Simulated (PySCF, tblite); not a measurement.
Isomers of C4H7FNSi (doublet state), one GFN2-xTB conformer each. Single-point energies are computed at B3LYP/pcH-1 (PySCF, gas phase, no added dispersion term), electronic only. GFN2-xTB treats the open shell by occupation alone, and not every SCF solution was tested for stability.

Question: Rank them by B3LYP/pcH-1 energy, lowest first (kcal/mol).
A. `[NH2:1][Si@H:2]1[CH:3][CH2:4][C:5]([F:6])=[CH:7]1` (doublet state) with H–N1–Si2–C3 -50° and 170°
B. `[NH2:1][Si@@H:2]1[CH:3]=[CH:4][C:5]([F:6])[CH2:7]1` (doublet state) with H–N1–Si2–C3 55° and -83°
C. `[CH3:1][Si:2]([F:3])[CH2:4][CH2:5][C:6]#[N:7]` (doublet state) with C1–Si2–C4–C5 -164°, Si2–C4–C5–C6 175°
D. `[NH2:1][Si@@H:2]1[CH:3][C@H:4]([F:5])[CH:6]=[CH:7]1` (doublet state) with H–N1–Si2–C3 52° and -88°
E. `[NH2:1][Si@@H:2]1[CH:3]=[C:4]([F:5])[CH:6][CH2:7]1` (doublet state) with H–N1–Si2–C3 56° and -82°
F. `[CH2:1][Si@H:2]([F:3])[CH2:4][CH2:5][C:6]#[N:7]` (doublet state) with H–C1–Si2–F3 -9° and 172°, C1–Si2–C4–C5 -77°, Si2–C4–C5–C6 62°

Answer: C (0.0), F (10.7), B (21.8), E (22.1), A (32.9), D (38.7).

As drawn, the lowest has an Si–F bond, which the highest lacks; the highest has an N–H bond, which the lowest lacks. Neighbours under 5.0 kcal/mol apart (N[Si@@H]1C=C[C](F)C1 and N[Si@@H]1C=C(F)[CH]C1) can change places with a better method, another conformer or zero-point energy. GFN2-xTB itself gives, in the same order: 0.0, 10.7, 8.1, 9.3, 24.3, 31.0. Both levels put the same isomer lowest; measured from each level's own lowest isomer, the values differ by up to 13.7 kcal/mol (N[Si@@H]1C=C[C](F)C1: 8.1 against 21.8).

What happens when harmonic zero-point energies from GFN2-xTB frequencies are added?

```tsv
SMILES	ZPE (kcal/mol)	electronic (kcal/mol)	with ZPE (kcal/mol)
C[Si](F)CCC#N	64.4	0.0	0.0
[CH2][Si@H](F)CCC#N	61.1	10.7	7.5
N[Si@@H]1C=C[C](F)C1	62.6	21.8	20.0
N[Si@@H]1C=C(F)[CH]C1	62.3	22.1	20.0
N[Si@H]1[CH]CC(F)=C1	62.0	32.9	30.5
N[Si@@H]1[CH][C@H](F)C=C1	61.9	38.7	36.2
```

The zero-point energies span 3.3 kcal/mol. The order is unchanged.

Wall-clock times with 14 atoms in the input: PySCF (6 runs), 33 to 73 s each. They ran on one thread of various AMD EPYC, Arm Neoverse and Intel Xeon processors. The times give a sense of scale. The hosts were shared with other jobs, which can slow a run.
